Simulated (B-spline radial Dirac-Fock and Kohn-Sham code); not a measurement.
Binding energies of Fr⁶⁶⁺

System: the Fr⁶⁶⁺ ion in the configuration [Ar] 3d3; nuclear rms radius 5.6951 fm (A = 223).

Model: multi-electron Dirac-Fock with separately optimised hole states, Breit and Lamb-shift corrections added in first order. Program: a radial B-spline solver. Electron correlation is not included. Energies are counted from the vacuum level.

All terms are in eV, carry their sign (relaxation lowers the binding energy) and add up to the binding energy; ⟨r⟩ is the mean radius of the orbital in the initial state.

```tsv
subshell	−ε (Koopmans)	relaxation	Gaunt	retardation	QED	binding energy	⟨r⟩ (bohr)
1s	106923.7	-44.09	-438.87	41.97	-210.47	106272.2	0.015
2s	23723.8	-12.06	-52.41	3.86	-34.21	23629.0	0.061
2p1/2	23028.1	-15.68	-85.58	7.63	-2.05	22932.4	0.050
2p3/2	20076.6	-12.35	-55.02	12.23	-4.40	20017.0	0.059
3s	9090.9	-1.67	-12.56	1.18	-8.98	9068.9	0.152
3p1/2	8799.8	-2.12	-20.45	1.98	-0.92	8778.3	0.143
3p3/2	8043.6	-1.60	-13.37	3.36	-1.43	8030.6	0.157
3d	7587.0	-2.21	-7.44	1.37	0.19	7578.9	0.139
```

For the deepest level, K (1s), the Breit terms make up -0.373 % of the binding energy, QED -0.198 % and orbital relaxation -0.041 %.

Spin-orbit splittings: 2p 2915.4 eV, 3p 747.7 eV.

Going to the tabulated ground configuration of the next ion removes an electron from M4,5 (3d), computed at 7578.9 eV. NIST lists 7670 ± 40 eV as the ionisation energy of this species (theoretical), +91.09 eV from the computed value. Where a p, d or f shell is open in either ion the computed value averages over both j values and all terms, while the table refers to the lowest levels; that difference holds spin-orbit splitting (largest in heavy or highly charged ions), term energies where several electrons share open shells, and correlation, and it can reach 10 % or more.
